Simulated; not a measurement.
Pulling on the Mg1–H2 bond in H2MgSe (SMILES [MgH][SeH]) (multiplicity 1 held, fragments rigid). Energies count from the point at 1.689 Å.
Geometry at that point (charge 0, multiplicity 1):
```xyz
4

Mg    -0.9098    -0.7986    -1.2496
H     -1.7924    -1.5775    -2.4609
Se     0.3558     0.3557     0.4797
H      0.6118    -0.9339     1.1476
```

Restricted levels (R-, RO-) in cc, def2 and unpolarised 6-31G sets keep to the state of the molecule at rest. Unrestricted levels (U-) break spin symmetry where that is lower. Active spaces are followed from a long bond inwards. Levels need not reach the same state.

Frozen-core correlation. Filled d and f shells under p-block atoms count as core.

The values were computed with an electronic-structure code. Values without a source in brackets are computed.

```
level                                    energy at R = 5.405 Å (kJ/mol)
---------------------------------------  ------------------------------
R-HF/def2-SVPD                                                    554.9
U-HF/def2-SVPD                                                    211.5
R-MP2/def2-SVPD                                              (withheld)
U-SCS-MP2/def2-SVPD                                               282.0
R-CCSD(T)/def2-SVPD                                               263.1
SC-NEVPT2 on CASSCF(2,2)/def2-SVPD                           (withheld)
FIC-NEVPT4(SD) on CASSCF(2,2)/def2-SVPD                           285.4
FIC-MRCISD on CASSCF(2,2)/def2-SVPD                               283.9
FIC-MRCISD+Q on CASSCF(2,2)/def2-SVPD                             287.8
```

Restricted coupled cluster breaks down on a bond stretched this far: the R-CCSD(T) value, which falls below the multireference values shown, reflects a failure of the method and is not the bond's true energy.

Question: Some entries are withheld; supply them.

Answer: 
- R-MP2/def2-SVPD, energy at R = 5.405 Å (kJ/mol): 411.4
- SC-NEVPT2 on CASSCF(2,2)/def2-SVPD, energy at R = 5.405 Å (kJ/mol): 272.3

Doubts at one or more of the structures used: a restricted determinant that unrestricted orbitals would lower (R-HF/def2-SVPD, R-MP2/def2-SVPD, R-CCSD(T)/def2-SVPD); a spin-contaminated determinant (U-HF/def2-SVPD, U-SCS-MP2/def2-SVPD); other coupled-cluster roots lie near (R-CCSD(T)/def2-SVPD); T1 above 0.05 (R-CCSD(T)/def2-SVPD).
